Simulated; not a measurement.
trans-FeMe2(PF3)4 (C2H6F12FeP4), relaxed as a singlet with RKS PBE-D4/def2-SVP, starting from the GFN2-xTB geometry. Force threshold 0.03 eV/Å.

Another isomer (singlet) lies 0.24 eV lower at PBE0-D4/def2-TZVP; other spin states weren't run for this one.

Start:

Cartesian coordinates in Å:
```
C -0.943 1.769 -0.442
C 0.939 -1.772 0.435
F -1.398 1.068 2.763
F 0.613 -0.028 3.143
F -1.311 -1.245 2.628
F 2.284 -0.521 -2.162
F 0.458 0.464 -3.200
F 0.367 -1.776 -2.612
F 1.570 2.338 1.521
F 2.199 2.195 -0.723
F 3.085 0.720 0.830
F -2.222 -2.332 -0.545
F -2.480 -0.489 -1.926
F -3.152 -0.383 0.308
Fe 0.003 0.004 0.008
P -0.509 -0.021 2.028
P 0.727 -0.409 -1.903
P 1.646 1.226 0.398
P -1.856 -0.788 -0.504
H -0.355 2.657 -0.202
H -1.881 1.888 0.100
H -1.174 1.842 -1.505
H 0.445 -2.614 -0.049
H 0.964 -2.012 1.500
H 1.981 -1.782 0.112
```

(1) Estimate the energy that the relaxation releases and the steps that it takes.

(2) Does the start keep its bonding and symmetry?

(3) Predict the relaxed structure.

Answers

(1) 12.0 kcal/mol, in 14 steps; 55 s on 2 threads of AMD EPYC 7R13 on a shared host and a share (18 GiB) of an NVIDIA H100 80GB HBM3. The force fell under the threshold at step 7, but the optimiser went on and released 0.002 eV more. No frequencies were taken in this run, so the end may be a saddle point.

(2) By distances, no bond broke or formed. The bond that changes most is C2–Fe15, from 2.05 to 2.13 Å (atoms count from 1). Point group C2 at the start, C2 at the end, both within 0.05 Å.

(3) 
```csv
atom,x (Å),y (Å),z (Å)
C1,-0.950,1.849,-0.458
C2,0.962,-1.838,0.478
F3,-1.398,1.005,2.709
F4,0.716,-0.094,3.105
F5,-1.245,-1.404,2.562
F6,2.346,-0.583,-2.079
F7,0.441,0.435,-3.156
F8,0.361,-1.895,-2.524
F9,1.447,2.397,1.525
F10,2.067,2.271,-0.811
F11,3.026,0.726,0.783
F12,-2.186,-2.289,-0.573
F13,-2.465,-0.342,-1.976
F14,-3.159,-0.277,0.343
Fe15,-0.001,0.000,-0.001
P16,-0.469,-0.108,2.019
P17,0.754,-0.481,-1.874
P18,1.583,1.291,0.365
P19,-1.879,-0.713,-0.529
H20,-0.506,2.714,0.072
H21,-2.014,1.860,-0.150
H22,-0.896,2.050,-1.543
H23,0.285,-2.689,0.280
H24,1.288,-1.896,1.535
H25,1.894,-1.989,-0.102
```
Bond lengths: 12 × F–P 1.61 Å; 4 × Fe–P 2.08 Å; 2 × C–Fe 2.13 Å; 6 × C–H 1.11 Å.
